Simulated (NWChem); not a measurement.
```csv
,SMILES,formula,geometry optimised at
A,CN1C=C[SiH2]1,C3H7NSi,PBE0/def2-SVP
B,N#C[C@@H](F)[SiH3],C2H4FNSi,PBE0/def2-SVP
C,C/C=C(\C)Cl,C4H7Cl,B3LYP/6-31G* (spherical d)
D,[F][Ti]([F])([F])[I],TiIF3,PBE-D3(BJ)/def2-SVP
```

Problem. Rank by dipole moment, lowest first, as NWChem gives it at B3LYP/def2-SVP; def2 core potentials past Kr. Flexible species stand in one conformer each, which need not be the lowest.

Solution. D (0.48 D), A (0.97 D), C (1.90 D), B (3.31 D)
